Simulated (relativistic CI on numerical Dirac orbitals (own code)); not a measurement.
Computed by Dirac-Coulomb-Breit CI, orbitals from a KLI potential per configuration, a model potential for QED, unscaled Slater integrals (own radial code, finite nucleus).

Configurations in the expansion (outside the closed core [Ar] 3d10): 4s²4p⁶4d¹⁰4f¹², 4s²4p⁶4d⁹4f¹³, 4s²4p⁶4d¹⁰4f¹¹5s, 4s²4p⁶4d⁸4f¹⁴, 4s²4p⁶4d¹⁰4f¹⁰5s², 4s²4p⁶4d¹⁰4f¹¹5p, 4s²4p⁵4d¹⁰4f¹³, 4s²4p⁶4d¹⁰4f¹⁰5s5p, 4s²4p⁶4d¹⁰4f¹¹5d, 4s²4p⁶4d⁹4f¹²5s, 4s²4p⁶4d¹⁰4f¹⁰5p², 4s²4p⁶4d¹⁰4f¹⁰5s5d, 4s²4p⁶4d⁹4f¹¹5s², 4s²4p⁴4d¹⁰4f¹⁴, 4s4p⁶4d¹⁰4f¹³, 4s²4p⁶4d⁸4f¹³5s, 4s²4p⁶4d¹⁰4f¹¹5f, 4s²4p⁶4d⁹4f¹²5p, 4s²4p⁵4d⁹4f¹⁴, 4s²4p⁶4d¹⁰4f¹¹6s, 4s²4p⁶4d¹⁰4f¹¹5g, 4s²4p⁶4d¹⁰4f¹¹6p, 4s²4p⁶4d⁸4f¹³5d, 4s²4p⁶4d¹⁰4f¹¹6d, 4s²4p⁵4d¹⁰4f¹²5s, 4p⁶4d¹⁰4f¹⁴, 4s4p⁶4d⁹4f¹⁴, 4s²4p⁶4d¹⁰4f¹¹7s, 4s²4p⁴4d¹⁰4f¹³5s, 4s4p⁶4d¹⁰4f¹²5s, 4s4p⁵4d¹⁰4f¹⁴, 4s4p⁵4d¹⁰4f¹³5s, 4p⁶4d¹⁰4f¹³5s, 4s4p⁶4d¹⁰4f¹²6s. Levels of other configurations are missing.

At this charge energies of transitions that change n are usually good to better than 1 %, and those within a shell (Δn = 0) to a few per cent.

Outline of the computed level scheme of Md XLIV. Lowest level of each configuration: 4s²4p⁶4d¹⁰4f¹² ³H6 at 0.000 eV; 4s²4p⁶4d¹⁰4f¹¹5s ⁵I°8 at 309.488 eV.

Some strong electric-dipole decays among the lowest 45 levels: 4s²4p⁶4d¹⁰4f¹¹5s ³D°1 → 4s²4p⁶4d¹⁰4f¹² ¹D2 (3.2e+07 s⁻¹); 4s²4p⁶4d¹⁰4f¹¹5s ³D°1 → 4s²4p⁶4d¹⁰4f¹² ³P0 (2.0e+07 s⁻¹); 4s²4p⁶4d¹⁰4f¹¹5s ³P°2 → 4s²4p⁶4d¹⁰4f¹² ¹D2 (1.9e+07 s⁻¹); 4s²4p⁶4d¹⁰4f¹¹5s ³F°3 → 4s²4p⁶4d¹⁰4f¹² ¹D2 (1.8e+07 s⁻¹); 4s²4p⁶4d¹⁰4f¹¹5s ³I°6 → 4s²4p⁶4d¹⁰4f¹² ³H5 (1.0e+07 s⁻¹); 4s²4p⁶4d¹⁰4f¹¹5s ¹H°5 → 4s²4p⁶4d¹⁰4f¹² ³F4 (8.4e+06 s⁻¹); 4s²4p⁶4d¹⁰4f¹¹5s ³H°6 → 4s²4p⁶4d¹⁰4f¹² ³H6 (7.9e+06 s⁻¹); 4s²4p⁶4d¹⁰4f¹¹5s ³D°3 → 4s²4p⁶4d¹⁰4f¹² ³F4 (6.9e+06 s⁻¹).

LS names give the leading component of a level, which can be under half, so a name can repeat, a term be missing and a line seem to break the LS rules.

Time and hardware: the calculation behind this took 21 s on one thread (processor not recorded).
